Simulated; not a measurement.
Reactions of `CB(C)O[SiH3]`.

Computed with an electronic-structure code on PBE0-D4/def2-TZVP structures; ΔE is electronic, products minus reactants. CCSD(T)/CBS adds triple-zeta CCSD(T) − MP2 to the extrapolated MP2 energy (def2 sets, frozen cores). This one scheme is used for every species, atoms too. Functionals use def2-TZVPP. B3LYP here is the variant with VWN-RPA as its local correlation; programs differ in this. Open shells (•) are unrestricted, without spin–orbit coupling. Spin–orbit coupling would lower the free atoms: a little for B, C, O, Si. Bonds to Ge, Zn are less sure, by a few kJ/mol each and by 10 to 20 or more in all where they break to atoms, as the def2 sets lack core-valence functions. Scalar relativity is left out up to krypton. One conformer a species, not always the lowest.

```csv
reaction,B3LYP-D4 (kJ/mol),ωB97X-V (kJ/mol),B2PLYP (kJ/mol),CCSD(T)/CBS(def2) (kJ/mol)
`CB(C)O[SiH3]` → `BCC(O)[SiH3]`,391,382,396,390
`CB(C)O[SiH3]` → B• + 2 C• + 9 H• + O• + Si•,5357,5361,5303,5345
`CB(C)O[SiH3]` + `OCS` → `[SiH3]OCS` + `CB(C)O`,-7,-7,-9,-6
`CB(C)O[SiH3]` + H₂S → `CB(C)S` + `O[SiH3]`,51,48,48,46
`CB(C)O[SiH3]` + `[ZnH2]` → `C[B](C)[ZnH]` + `O[SiH3]`,176,176,174,170
`CB(C)O[SiH3]` + `CBNC` → `CBNC[SiH3]` + `CB(C)O`,98,96,99,97
`CB(C)O[SiH3]` + `[NH2][Zn][OH]` → `[NH2][Zn][O][SiH3]` + `CB(C)O`,-25,-28,-30,-27
`CB(C)O[SiH3]` + `[F][GeH2][CH2][SiH3]` → `CB(C)C[SiH3]` + `[F][GeH2][O][SiH3]`,64,62,63,65
`CB(C)O[SiH3]` + NH₃ → `CB(N)O[SiH3]` + CH₄,-122,-118,-122,-116
`CB(C)O[SiH3]` → `BOC[SiH2]C`,199,198,203,204
```

Largest T1 diagnostic: 0.017, for `[NH2][Zn][OH]`.

Wall-clock times of runs on species here (3 to 16 atoms): PBE0-D4/def2-TZVPP single point (21 runs), 0.25 to 6 s each; wB97X-V/def2-TZVPP single point (21 runs), 0.45 to 16 s each; PBE0-D4/def2-TZVP relaxation (21 runs), 0.6 s to 5 min each; CCSD(T)/def2-TZVPP single point (17 runs), 0.3 s to 19 min each. They ran on 2 to 4 threads of various AMD EPYC, Arm Neoverse and Intel Xeon processors (where recorded). Some hosts were shared with other jobs. The program was a development build.
